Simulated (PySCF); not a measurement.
# How the electrostatic solvation energy scales with the dielectric constant

System: CH2AlF3O, singlet, at the geometry of the source list. Level: M062X/6-31G in PySCF. Sums are taken with unrounded values, so a last digit can differ.

IEF-PCM at a fixed geometry gives E(solvent) - E(gas) = -8.68 kcal/mol in water (ε = 78.3553). Other solvents: dimethylsulfoxide (ε = 46.826), acetonitrile (ε = 35.688), n-hexane (ε = 1.8819).

Q: Estimate the other solvents by scaling with f(ε) = (ε - 1)/(2ε + 1) (Onsager, for a dipole).

A: f = 0.4905 for water; each estimate is -8.68 × f(ε)/0.4905.
| solvent | f(ε) | estimate (kcal/mol) | IEF-PCM run (kcal/mol) |
|---|---|---|---|
| dimethylsulfoxide | 0.4842 | -8.57 | -8.56 |
| acetonitrile | 0.4793 | -8.48 | -8.47 |
| n-hexane | 0.1851 | -3.28 | -3.19 |
The scaling leaves out higher multipoles, the cavity's shape and the solute's polarisation. Cavity and dispersion terms are in neither column.
